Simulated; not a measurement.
Reaction (cleavage of the Al–Si bond): `O=[CH][Al]([OH])[SiH3]` + NH₃ → `[NH2][Al]([OH])[CH]=O` + SiH₄

Program: an electronic-structure code. Geometries: PBE0-D4/def2-TZVP. ΔE: electronic, gas phase. CBS: MP2 limit from def2 TZ/QZ plus the TZ coupled-cluster correction, frozen cores. This one scheme is used for every species. Functionals use def2-TZVPP. Each species was taken in one conformer, which may not be the lowest.

```tsv
level	ΔE (kJ/mol)
B97M-V	-85.8
r2SCANh	-89.2
CCSD/def2-SVP	-93.1
MP2/def2-TZVPP	-97.9
```

(1) What does CCSD(T)/CBS give? (An estimate is asked.)

Largest T1 diagnostic among the species: 0.016.

## Answers

(1) Computed: -89.2 kJ/mol. The listed levels differ from it by 3.4, 0.0, -3.9, -8.7 kJ/mol.

From PBE to PBE0 (25 % exact exchange), in def2-TZVPP and without D4, ΔE moves by −5.1 kJ/mol. Leaving LDA and LC-ωPBE aside and taking each functional with its dispersion term where it has one, the values, not all of them listed here, spread over 25.8 kJ/mol, from CAM-B3LYP-D4 to PBE-D4. LDA lies −6.0 kJ/mol from PBE without D4.

CCSD(T)/CBS has its own doubt, a few kJ/mol and more with outer-core shells, so smaller differences from it don't rank the levels.

Wall times of runs on species here (4 to 10 atoms): PBE0-D4/def2-TZVPP single point (4 runs), 0.45 to 4 s each; PBE0-D4/def2-TZVP vibrational analysis (4 runs), 7.5 s to 3 min each. They ran on 2 to 4 threads of various AMD EPYC, Arm Neoverse and Intel Xeon processors (where recorded). Some hosts were shared with other jobs. The program was a development build.
